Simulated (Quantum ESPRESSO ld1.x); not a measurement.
Input file for ld1.x (Quantum ESPRESSO 7.5):

```
 &input
    zed=95.0,
    iswitch=1,
    rel=1,
    lsd=1,
    dft='PZ',
    config='[Rn] 5f7 7s2',
    verbosity='high',
    prefix='ld1',
    max_out_wfc=37,
    file_charge='ld1.rho',
 /
```

Command: `OMP_NUM_THREADS=1 ld1.x < ld1.in > ld1.out`

Output:

```
     Program LD1 v.7.5 starts

     --------------------------- All-electron run ----------------------------

     scalar relativistic calculation

     atomic number is 95.00
     dft =PZ   lsd =1 sic =0 latt =0  beta=0.20 tr2=1.0E-14
     Exchange-correlation= PZ
                           (   1   1   0   0   0   0   0)
     mesh =2145 r(mesh) =  99.29777 a.u. xmin = -8.00 dx = 0.00800
     1 Ry =  13.60569312 eV, c = 137.03599908

     n l     nl                  e(Ry)          e(Ha)          e(eV)
     1 0     1S 1( 1.00)   -9229.096800042   -4614.548400021-125568.2588638
     2 0     2S 1( 1.00)   -1747.002723932    -873.501361966 -23769.1829469
     2 1     2P 1( 3.00)   -1433.449351982    -716.724675991 -19503.0719904
     3 0     3S 1( 1.00)    -445.522697436    -222.761348718  -6061.6451006
     3 1     3P 1( 3.00)    -359.242437093    -179.621218546  -4887.7423558
     4 0     4S 1( 1.00)    -115.491127740     -57.745563870  -1571.3368425
     4 1     4P 1( 3.00)     -87.363481677     -43.681740839  -1188.6407219
     3 2     3D 1( 5.00)    -288.363469641    -144.181734820  -3923.3848758
     5 0     5S 1( 1.00)     -25.994461060     -12.997230530   -353.6726601
     5 1     5P 1( 3.00)     -17.151611080      -8.575805540   -233.3595569
     4 2     4D 1( 5.00)     -60.455485763     -30.227742881   -822.5387869
     6 0     6S 1( 1.00)      -3.832803267      -1.916401633    -52.1479450
     5 2     5D 1( 5.00)      -8.238483294      -4.119241647   -112.0902755
     4 3     4F 1( 7.00)     -32.383305574     -16.191652787   -440.5973179
     6 1     6P 1( 3.00)      -1.753798935      -0.876899468    -23.8616501
     5 3     5F 1( 7.00)      -0.272554154      -0.136277077     -3.7082882
     7 0     7S 1( 1.00)      -0.310657001      -0.155328500     -4.2267038
     1 0     1S 2( 1.00)   -9229.096895148   -4614.548447574-125568.2601578
     2 0     2S 2( 1.00)   -1746.999851956    -873.499925978 -23769.1438716
     2 1     2P 2( 3.00)   -1433.446688262    -716.723344131 -19503.0357487
     3 0     3S 2( 1.00)    -445.472143426    -222.736071713  -6060.9572783
     3 1     3P 2( 3.00)    -359.189954891    -179.594977445  -4887.0282991
     4 0     4S 2( 1.00)    -115.453405586     -57.726702793  -1570.8236064
     4 1     4P 2( 3.00)     -87.328639604     -43.664319802  -1188.1666713
     3 2     3D 2( 5.00)    -288.321018115    -144.160509058  -3922.8072934
     5 0     5S 2( 1.00)     -25.827446633     -12.913723317   -351.4003130
     5 1     5P 2( 3.00)     -16.940901999      -8.470450999   -230.4927138
     4 2     4D 2( 5.00)     -60.417294121     -30.208647060   -822.0191631
     6 0     6S 2( 1.00)      -3.587750099      -1.793875049    -48.8138268
     5 2     5D 2( 5.00)      -7.988142209      -3.994071104   -108.6842115
     4 3     4F 2( 7.00)     -32.329822456     -16.164911228   -439.8696431
     6 1     6P 2( 3.00)      -1.569887519      -0.784943759    -21.3594078
     5 3     5F 2( 0.00)      -0.035053605      -0.017526803     -0.4769286
     7 0     7S 2( 1.00)      -0.279780296      -0.139890148     -3.8066048

     final scf error:  4.1E-15 reached in  30 iterations

     Etot =  -60751.420071 Ry,  -30375.710035 Ha, -826565.178266 eV
     Total magnetization:    7.00 Bohr mag.

     Ekin =   72583.151822 Ry,   36291.575911 Ha,  987544.089595 eV
     Encl = -154882.912166 Ry,  -77441.456083 Ha,-2107289.372929 eV
     Eh   =   22520.321542 Ry,   11260.160771 Ha,  306404.583936 eV
     Exc  =    -971.981269 Ry,    -485.990635 Ha,  -13224.478868 eV

     normalization and overlap integrals

     s(1S/1S) =  1.000000  <r> =   0.0130  <r2> =    0.0002  r(max) =   0.0076
     s(1S/2S) = -0.058807
     s(1S/3S) = -0.025635
     s(1S/4S) = -0.013090
     s(1S/5S) = -0.006680
     s(1S/6S) = -0.002986
     s(1S/7S) = -0.000908
     s(2S/2S) =  1.000000  <r> =   0.0545  <r2> =    0.0035  r(max) =   0.0459
     s(2S/3S) = -0.017000
     s(2S/4S) = -0.008247
     s(2S/5S) = -0.004157
     s(2S/6S) = -0.001853
     s(2S/7S) = -0.000563
     s(2P/2P) =  1.000000  <r> =   0.0513  <r2> =    0.0032  r(max) =   0.0397
     s(2P/3P) = -0.012664
     s(2P/4P) = -0.005865
     s(2P/5P) = -0.002833
     s(2P/6P) = -0.001106
     s(3S/3S) =  1.000000  <r> =   0.1409  <r2> =    0.0227  r(max) =   0.1298
     s(3S/4S) = -0.006150
     s(3S/5S) = -0.002974
     s(3S/6S) = -0.001314
     s(3S/7S) = -0.000399
     s(3P/3P) =  1.000000  <r> =   0.1459  <r2> =    0.0247  r(max) =   0.1340
     s(3P/4P) = -0.005008
     s(3P/5P) = -0.002321
     s(3P/6P) = -0.000899
     s(4S/4S) =  1.000000  <r> =   0.3040  <r2> =    0.1042  r(max) =   0.2888
     s(4S/5S) = -0.002193
     s(4S/6S) = -0.000942
     s(4S/7S) = -0.000285
     s(4P/4P) =  1.000000  <r> =   0.3291  <r2> =    0.1229  r(max) =   0.3104
     s(4P/5P) = -0.001753
     s(4P/6P) = -0.000662
     s(3D/3D) =  1.000000  <r> =   0.1329  <r2> =    0.0206  r(max) =   0.1097
     s(3D/4D) = -0.003683
     s(3D/5D) = -0.001515
     s(5S/5S) =  1.000000  <r> =   0.6260  <r2> =    0.4380  r(max) =   0.5982
     s(5S/6S) = -0.000636
     s(5S/7S) = -0.000190
     s(5P/5P) =  1.000000  <r> =   0.7073  <r2> =    0.5615  r(max) =   0.6637
     s(5P/6P) = -0.000438
     s(4D/4D) =  1.000000  <r> =   0.3408  <r2> =    0.1335  r(max) =   0.3129
     s(4D/5D) = -0.001282
     s(6S/6S) =  1.000000  <r> =   1.3804  <r2> =    2.1303  r(max) =   1.2588
     s(6S/7S) = -0.000105
     s(5D/5D) =  1.000000  <r> =   0.8257  <r2> =    0.7743  r(max) =   0.7484
     s(4F/4F) =  1.000000  <r> =   0.3340  <r2> =    0.1301  r(max) =   0.2709
     s(4F/5F) = -0.000629
     s(6P/6P) =  1.000000  <r> =   1.7353  <r2> =    3.4006  r(max) =   1.5252
     s(5F/5F) =  1.000000  <r> =   1.3409  <r2> =    2.2898  r(max) =   0.9590
     s(7S/7S) =  1.000000  <r> =   3.9682  <r2> =   17.8746  r(max) =   3.3405
     s(1S/1S) =  1.000000  <r> =   0.0130  <r2> =    0.0002  r(max) =   0.0076
     s(1S/2S) = -0.058807
     s(1S/3S) = -0.025636
     s(1S/4S) = -0.013088
     s(1S/5S) = -0.006702
     s(1S/6S) = -0.002948
     s(1S/7S) = -0.000851
     s(2S/2S) =  1.000000  <r> =   0.0545  <r2> =    0.0035  r(max) =   0.0459
     s(2S/3S) = -0.017001
     s(2S/4S) = -0.008246
     s(2S/5S) = -0.004170
     s(2S/6S) = -0.001829
     s(2S/7S) = -0.000528
     s(2P/2P) =  1.000000  <r> =   0.0513  <r2> =    0.0032  r(max) =   0.0397
     s(2P/3P) = -0.012664
     s(2P/4P) = -0.005865
     s(2P/5P) = -0.002845
     s(2P/6P) = -0.001072
     s(3S/3S) =  1.000000  <r> =   0.1409  <r2> =    0.0227  r(max) =   0.1298
     s(3S/4S) = -0.006150
     s(3S/5S) = -0.002984
     s(3S/6S) = -0.001297
     s(3S/7S) = -0.000374
     s(3P/3P) =  1.000000  <r> =   0.1459  <r2> =    0.0247  r(max) =   0.1340
     s(3P/4P) = -0.005008
     s(3P/5P) = -0.002330
     s(3P/6P) = -0.000871
     s(4S/4S) =  1.000000  <r> =   0.3040  <r2> =    0.1043  r(max) =   0.2888
     s(4S/5S) = -0.002200
     s(4S/6S) = -0.000930
     s(4S/7S) = -0.000267
     s(4P/4P) =  1.000000  <r> =   0.3291  <r2> =    0.1229  r(max) =   0.3104
     s(4P/5P) = -0.001760
     s(4P/6P) = -0.000641
     s(3D/3D) =  1.000000  <r> =   0.1329  <r2> =    0.0206  r(max) =   0.1097
     s(3D/4D) = -0.003683
     s(3D/5D) = -0.001522
     s(5S/5S) =  1.000000  <r> =   0.6246  <r2> =    0.4361  r(max) =   0.5934
     s(5S/6S) = -0.000630
     s(5S/7S) = -0.000179
     s(5P/5P) =  1.000000  <r> =   0.7054  <r2> =    0.5586  r(max) =   0.6637
     s(5P/6P) = -0.000427
     s(4D/4D) =  1.000000  <r> =   0.3407  <r2> =    0.1335  r(max) =   0.3129
     s(4D/5D) = -0.001288
     s(6S/6S) =  1.000000  <r> =   1.3931  <r2> =    2.1725  r(max) =   1.2689
     s(6S/7S) = -0.000097
     s(5D/5D) =  1.000000  <r> =   0.8233  <r2> =    0.7704  r(max) =   0.7484
     s(4F/4F) =  1.000000  <r> =   0.3338  <r2> =    0.1300  r(max) =   0.2709
     s(4F/5F) = -0.000604
     s(6P/6P) =  1.000000  <r> =   1.7741  <r2> =    3.5645  r(max) =   1.5374
     s(5F/5F) =  1.000001  <r> =   1.4952  <r2> =    3.1734  r(max) =   0.9590
     s(7S/7S) =  1.000000  <r> =   4.1454  <r2> =   19.5253  r(max) =   3.4768

     ------------------------ End of All-electron run ------------------------
```

Run on one thread of a shared host, so times are rough (Intel(R) Xeon(R) Processor @ 2.60GHz): 1.1 s of CPU time, 1.1 s wall, 30 iterations on 2145 mesh points.
